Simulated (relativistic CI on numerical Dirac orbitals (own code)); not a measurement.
**Level scheme of Fl XCII**

Computed by Dirac-Coulomb-Breit CI, KLI orbitals optimised for each configuration, model QED (radiative potential, 1s self-energy scaled to tabulated hydrogen-like ionisation energies up to Z = 110 and extrapolated), unscaled Slater integrals (own radial code, finite nucleus).

Configurations in the expansion (outside the closed core [Ne]): 3s2 3p6 3d5, 3s2 3p5 3d6, 3s2 3p4 3d7, 3s 3p6 3d6, 3p6 3d7, 3s2 3p6 3d4 4s, 3s 3p5 3d7, 3s2 3p6 3d4 4p, 3s2 3p6 3d4 4d, 3s2 3p4 3d6 4s, 3s2 3p5 3d5 4s, 3s2 3p6 3d4 4f, 3s2 3p6 3d3 4s2, 3s2 3p4 3d6 4p, 3s2 3p5 3d5 4p, 3s2 3p6 3d3 4s 4p, 3s2 3p6 3d3 4s 4d, 3s 3p5 3d6 4s, 3s2 3p6 3d4 5s, 3s2 3p5 3d4 4s2, 3s2 3p6 3d3 4p2, 3s 3p6 3d5 4s, 3s2 3p6 3d4 5d, 3s2 3p6 3d4 5g, 3s2 3p6 3d3 4d2, 3p6 3d5 4s2. Levels of other configurations are missing.

The lowest level is 3s2 3p6 3d5 2D_5/2, with 29 % of that term; Hund's rules for 3s2 3p6 3d5 give 6S with J = 5/2, of which the calculation keeps J, while another term leads.

| No. | Configuration | Term | J | E (eV) | % | Next component (%) | Lifetime (s) |
| --- | --- | --- | --- | --- | --- | --- | --- |
| 1 | 3s2 3p6 3d5 | 2D | 5/2 | 0.00 | 29 | 22 2F |  |
| 2 | 3s2 3p6 3d5 | 4P | 5/2 | 517.75 | 27 | 26 6S | 5.20e-10 |
| 3 | 3s2 3p6 3d5 | 2H | 11/2 | 531.93 | 49 | 26 4G |  |
| 4 | 3s2 3p6 3d5 | 4G | 7/2 | 534.10 | 28 | 28 2F | 1.30e-09 |
| 5 | 3s2 3p6 3d5 | 4D | 3/2 | 540.64 | 36 | 24 4P | 6.28e-10 |
| 6 | 3s2 3p6 3d5 | 2G | 9/2 | 545.68 | 40 | 22 4F | 1.33e-06 |
| 7 | 3s2 3p6 3d5 | 2D | 5/2 | 555.00 | 45 | 23 2F | 9.18e-08 |
| 8 | 3s2 3p6 3d5 | 2G | 7/2 | 561.69 | 39 | 38 2F | 1.84e-08 |
| 9 | 3s2 3p6 3d5 | 2S | 1/2 | 568.11 | 39 | 28 4P | 3.96e-07 |
| 10 | 3s2 3p6 3d5 | 2D | 3/2 | 600.16 | 69 | 13 4F | 1.70e-08 |
| 11 | 3s2 3p6 3d5 | 6S | 5/2 | 1051.24 | 41 | 26 4G | 3.00e-10 |
| 12 | 3s2 3p6 3d5 | 4G | 11/2 | 1061.67 | 52 | 48 2I | 7.55e-10 |
| 13 | 3s2 3p6 3d5 | 4D | 7/2 | 1065.53 | 53 | 43 4G | 5.08e-10 |
| 14 | 3s2 3p6 3d5 | 2I | 13/2 | 1066.56 | 100 |  | 4.07e-09 |
| 15 | 3s2 3p6 3d5 | 4G | 9/2 | 1066.82 | 66 | 33 2G | 7.55e-10 |
| 16 | 3s2 3p6 3d5 | 4D | 1/2 | 1082.06 | 80 | 20 2S | 4.00e-10 |
| 17 | 3s2 3p6 3d5 | 2F | 5/2 | 1082.40 | 43 | 35 4D | 5.76e-10 |
| 18 | 3s2 3p6 3d5 | 4P | 3/2 | 1082.85 | 54 | 36 4F | 3.42e-10 |
| 19 | 3p5 3d6(3F) | 4G° | 11/2 | 1086.49 | 44 | 23 6F° | 1.31e-11 |
| 20 | 3s2 3p6 3d5 | 2H | 9/2 | 1089.46 | 54 | 45 4F | 5.75e-10 |
| 21 | 3s2 3p6 3d5 | 2G | 7/2 | 1093.21 | 61 | 35 2F | 1.62e-09 |
| 22 | 3s2 3p6 3d5 | 2D | 3/2 | 1098.51 | 80 | 20 4D | 1.30e-09 |
| 23 | 3s2 3p6 3d5 | 4F | 5/2 | 1101.50 | 66 | 27 2D | 4.84e-10 |
| 24 | 3p5 3d6(1D) | 2D° | 5/2 | 1103.23 | 32 | 21 4P° | 1.02e-11 |
| 25 | 3p5 3d6(3F) | 4F° | 9/2 | 1105.08 | 38 | 27 2G° | 1.21e-11 |
| 26 | 3s2 3p6 3d5 | 2G | 7/2 | 1110.02 | 50 | 30 2F | 1.11e-09 |
| 27 | 3s2 3p6 3d5 | 4P | 1/2 | 1112.84 | 53 | 46 2P | 7.52e-10 |
| 28 | 3p5 3d6(3P) | 4D° | 7/2 | 1112.91 | 36 | 27 2F° | 6.85e-13 |
| 29 | 3p5 3d6(1D) | 2P° | 1/2 | 1125.89 | 44 | 21 4D° | 1.19e-11 |
| 30 | 3s2 3p6 3d5 | 2G | 9/2 | 1125.91 | 82 | 11 4F | 1.99e-09 |
| 31 | 3p5 3d6(3F) | 2F° | 7/2 | 1148.86 | 30 | 30 4D° | 2.28e-13 |
| 32 | 3s2 3p6 3d5 | 2P | 3/2 | 1156.27 | 74 | 23 2D | 2.00e-09 |
| 33 | 3s2 3p6 3d5 | 2D | 5/2 | 1164.94 | 84 | 9 2F | 1.46e-09 |
| 34 | 3p5 3d6(1S) | 2P° | 3/2 | 1165.37 | 37 | 18 4D° | 2.60e-12 |
| 35 | 3p5 3d6(3F) | 2D° | 5/2 | 1184.87 | 30 | 22 2F° | 6.63e-14 |
| 36 | 3p5 3d6(1S) | 2P° | 3/2 | 1186.86 | 28 | 24 2D° | 7.93e-14 |
| 37 | 3s2 3p6 3d5 | 4P | 5/2 | 1604.38 | 31 | 24 2F | 2.30e-10 |
| 38 | 3p5 3d6(5D) | 6F° | 11/2 | 1613.14 | 46 | 20 2H° | 8.27e-12 |
| 39 | 3s2 3p6 3d5 | 2H | 11/2 | 1617.58 | 51 | 26 2I | 4.46e-10 |
| 40 | 3p5 3d6(3G) | 4H° | 13/2 | 1617.90 | 66 | 23 4I° | 3.46e-12 |
| 41 | 3p5 3d6(5D) | 6F° | 9/2 | 1618.25 | 35 | 19 4F° | 3.59e-12 |
| 42 | 3s2 3p6 3d5 | 2F | 7/2 | 1619.65 | 28 | 26 4G | 3.28e-10 |
| 43 | 3s2 3p6 3d5 | 4D | 3/2 | 1626.76 | 34 | 24 2D | 2.63e-10 |
| 44 | 3p5 3d6(3H) | 4I° | 15/2 | 1628.42 | 63 | 37 2K° | 2.77e-11 |
| 45 | 3s2 3p6 3d5 | 2G | 9/2 | 1631.99 | 44 | 21 4F | 4.57e-10 |
| 46 | 3p5 3d6(3P) | 4P° | 5/2 | 1632.77 | 24 | 18 2F° | 1.62e-12 |
| 47 | 3p5 3d6(3F) | 2D° | 3/2 | 1633.13 | 31 | 26 4F° | 1.96e-12 |
| 48 | 3p5 3d6(3F) | 4F° | 7/2 | 1633.46 | 31 | 19 6D° | 5.24e-13 |
| 49 | 3p5 3d6(5D) | 6D° | 9/2 | 1635.03 | 23 | 22 4F° | 4.93e-13 |
| 50 | 3p5 3d6(3G) | 2F° | 7/2 | 1638.63 | 35 | 18 4D° | 1.18e-12 |
| 51 | 3s2 3p6 3d5 | 2D | 5/2 | 1641.60 | 51 | 23 2F | 4.44e-10 |
| 52 | 3p5 3d6(3H) | 2I° | 13/2 | 1643.53 | 46 | 43 4H° | 5.39e-13 |
| 53 | 3p5 3d6(3G) | 4G° | 11/2 | 1647.67 | 42 | 25 4H° | 4.70e-13 |
| 54 | 3s2 3p6 3d5 | 2G | 7/2 | 1648.04 | 43 | 37 2F | 4.48e-10 |
| 55 | 3p5 3d6(1F) | 2G° | 9/2 | 1650.10 | 34 | 28 4F° | 1.25e-12 |
| 56 | 3p5 3d6(3D) | 4P° | 1/2 | 1650.38 | 35 | 25 4D° | 3.17e-12 |
| 57 | 3p5 3d6(3D) | 2P° | 3/2 | 1654.76 | 26 | 24 4D° | 6.39e-13 |
| 58 | 3s2 3p6 3d5 | 2S | 1/2 | 1658.07 | 40 | 32 2P | 4.53e-10 |
| 59 | 3p5 3d6(3P) | 4D° | 7/2 | 1658.50 | 30 | 18 2F° | 3.35e-12 |
| 60 | 3p5 3d6(3F) | 4D° | 5/2 | 1668.53 | 19 | 17 2F° | 1.75e-13 |
| 61 | 3p5 3d6(3F) | 4G° | 9/2 | 1673.96 | 37 | 32 2G° | 1.10e-12 |
| 62 | 3p5 3d6(1S) | 2P° | 3/2 | 1676.89 | 35 | 26 4D° | 3.88e-13 |
| 63 | 3p5 3d6(5D) | 4D° | 5/2 | 1677.69 | 42 | 14 4P° | 2.93e-13 |
| 64 | 3p5 3d6(1G) | 2H° | 11/2 | 1684.89 | 59 | 25 4G° | 9.39e-12 |
| 65 | 3p5 3d6(1F) | 2F° | 7/2 | 1687.25 | 41 | 23 2G° | 2.05e-13 |
| 66 | 3s2 3p6 3d5 | 2D | 3/2 | 1689.16 | 72 | 14 2P | 4.17e-10 |
| 67 | 3p5 3d6(1F) | 2F° | 5/2 | 1691.53 | 25 | 21 2D° | 1.66e-13 |
| 68 | 3p5 3d6(1D) | 2F° | 7/2 | 1692.20 | 27 | 24 4D° | 2.20e-13 |
| 69 | 3p5 3d6(3P) | 2D° | 3/2 | 1696.05 | 41 | 15 4P° | 2.72e-13 |
| 70 | 3p5 3d6(3D) | 4P° | 1/2 | 1699.06 | 32 | 27 4D° | 1.46e-13 |

Energies count from the lowest computed level; ° marks odd parity; lifetimes are radiative, by E1, M1, E2, M2 decay to levels of this space only; some are left blank where a channel outside the calculation adds to the decay or the decay crosses a small, uncertain gap. Percentages are summed over parent terms; the parents shown are those of the largest component, closed shells are left out there.

The mean weight of the leading LS term, summed over parents, in these 70 levels is 45 %, and that of the leading jj configuration (from the same eigenvectors) 100 %, so jj coupling describes them better and the LS labels are nominal.

At this charge energies of transitions that change n are usually good to better than 1 %, and those within a shell (Δn = 0) to a few per cent.

LS names give the leading component of a level, which can be under half, so a name can repeat, a term be missing and a line seem to break the LS rules.

Time and hardware: the run behind this took 14 s of wall time on one thread (processor not recorded).
